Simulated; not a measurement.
Es+, 98 electrons, occupied as [Rn] 5f11 7s1 (the NIST ground configuration). All-electron calculation, scalar-relativistic Kohn-Sham, LDA (Slater exchange, Perdew-Wang correlation), spin-polarised, spherical densities, finite nucleus; open shells are filled with parallel spins first (spin-orbit coupling, left out, can overturn this in heavy ions); Fermi nuclear charge, rms radius 5.85 fm (estimated from 0.836 A^(1/3) + 0.57 fm). Program: a radial shooting solver on a logarithmic mesh with Libxc functionals.

Unscreened Slater integrals over Kohn-Sham orbitals (hartree). They are taken over the spin-up orbitals.

integral,value
"F0(7s,7s)",0.25983
"F0(7s,5f)",0.32825
"G3(7s,5f)",0.018776
"F0(7s,6p)",0.31775
"G1(7s,6p)",0.034245
"F0(7s,6s)",0.32563
"G0(7s,6s)",0.012205
"F0(5f,5f)",0.80088
"F2(5f,5f)",0.39090
"F4(5f,5f)",0.25349
"F6(5f,5f)",0.18556
"F0(5f,6p)",0.62793
"F2(5f,6p)",0.27172
"G2(5f,6p)",0.17860
"G4(5f,6p)",0.13067
"F0(5f,6s)",0.73851
"G3(5f,6s)",0.22839
"F0(6p,6p)",0.55404
"F2(6p,6p)",0.30099
"F0(6p,6s)",0.61305
"G1(6p,6s)",0.37036
"F0(6s,6s)",0.70525

Derived for the open shells (J is the average intra-shell exchange parameter used in DFT+U). 5f: F4/F2 = 0.648, F6/F2 = 0.475, J = (286 F2 + 195 F4 + 250 F6)/6435 = 0.03226 hartree.

Run time: the run behind this took 0.34 s of wall time on one thread (processor not recorded).
